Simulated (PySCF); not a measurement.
C2H9BFN, neutral, multiplicity 1.

```xyz
14

B      0.0988    -0.1444     0.0000
F      1.4789     0.1535     0.0000
C     -0.4004    -0.8215     1.3736
H     -1.4981    -0.9342     1.4381
H      0.0230    -1.8371     1.4578
H     -0.0660    -0.2676     2.2709
C     -0.4004    -0.8215    -1.3736
H      0.0230    -1.8371    -1.4578
H     -1.4981    -0.9342    -1.4381
H     -0.0660    -0.2676    -2.2709
N     -0.5543     1.4269     0.0000
H     -1.5761     1.4226     0.0000
H     -0.2303     1.9324     0.8283
H     -0.2303     1.9324    -0.8283
```

The structure is a stationary point at B3LYP-D3(BJ)/def2-SVP. The structure was generated by enumeration; whether it is a known compound was not checked.

Level of theory: PySCF with PBE0/pcSseg-1. Non-relativistic, no solvent.

Computed absolute GIAO shielding of each atom: isotropic value and principal components (ppm):
```csv
atom,σ(iso),σ11,σ22,σ33,span
B1,95.9,83.9,101.0,102.9,19.1
F2,363.2,321.6,326.7,441.2,119.7
C3,177.6,169.0,173.9,189.9,20.9
H4,31.8,28.5,29.7,37.2,8.7
H5,31.0,27.3,28.6,37.0,9.7
H6,31.6,28.2,29.3,37.4,9.2
C7,177.6,169.0,173.9,189.9,20.9
H8,31.0,27.3,28.6,37.0,9.7
H9,31.8,28.5,29.7,37.2,8.7
H10,31.6,28.2,29.3,37.4,9.2
N11,200.6,189.3,193.4,219.2,29.9
H12,29.3,24.6,25.8,37.6,13.0
H13,29.0,24.1,25.8,37.2,13.1
H14,29.0,24.1,25.8,37.2,13.1
```
